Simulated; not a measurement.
`O[SiH2]OCF` at its PBE0-D4/def2-TZVP geometry, where that method's forces vanish. Total charge 0; spin multiplicity 1.

| atom | x (Å) | y (Å) | z (Å) |
| --- | --- | --- | --- |
| O1 | -1.152 | -0.587 | -1.464 |
| Si2 | 0.415 | -0.540 | -0.982 |
| O3 | 0.658 | 0.590 | 0.201 |
| C4 | -0.006 | 0.647 | 1.401 |
| F5 | 0.342 | -0.421 | 2.195 |
| H6 | -1.489 | 0.147 | -1.981 |
| H7 | 1.320 | -0.097 | -2.065 |
| H8 | 0.708 | -1.903 | -0.497 |
| H9 | -1.093 | 0.606 | 1.270 |
| H10 | 0.298 | 1.558 | 1.923 |

Q: For each bond, give half the difference of the two atoms' forces along it (eV/Å; positive pushes the atoms apart) under PBE-D4, r2SCAN-D4, B3LYP-D4, ωB97M-V in def2-TZVPP. (Estimate.)

A: Computed: 
```
  bond  length (Å)  PBE-D4  r2SCAN-D4  B3LYP-D4  ωB97M-V
O1–Si2       1.640    0.26       0.04      0.16     0.15
 O1–H6       0.958    0.33       0.02     -0.02    -0.06
Si2–O3       1.653    0.19      -0.04      0.04     0.03
Si2–H7       1.480   -0.02      -0.04     -0.15    -0.17
Si2–H8       1.475    0.01      -0.03     -0.13    -0.18
 O3–C4       1.373    0.24       0.22      0.20     0.21
 C4–F5       1.376    0.54       0.32      0.40     0.23
 C4–H9       1.096    0.03      -0.10     -0.15    -0.16
C4–H10       1.092    0.04      -0.11     -0.20    -0.18
```

B3LYP here is the variant with VWN-RPA as its local correlation; programs differ in this.

Wall-clock times of runs on this molecule (10 atoms): PBE-D4/def2-TZVPP single point, 3.4 s; PBE0-D4/def2-TZVPP single point, 3.9 s; B3LYP-D4/def2-TZVPP single point, 6 s; r2SCAN-D4/def2-TZVPP single point, 7 s; wB97M-V/def2-TZVPP single point, 15 s; PBE0-D4/def2-TZVP relaxation, 2.8 min. They ran on 4 threads of Arm Neoverse N1. The hosts were shared, so the times are rough. The program was a development build.
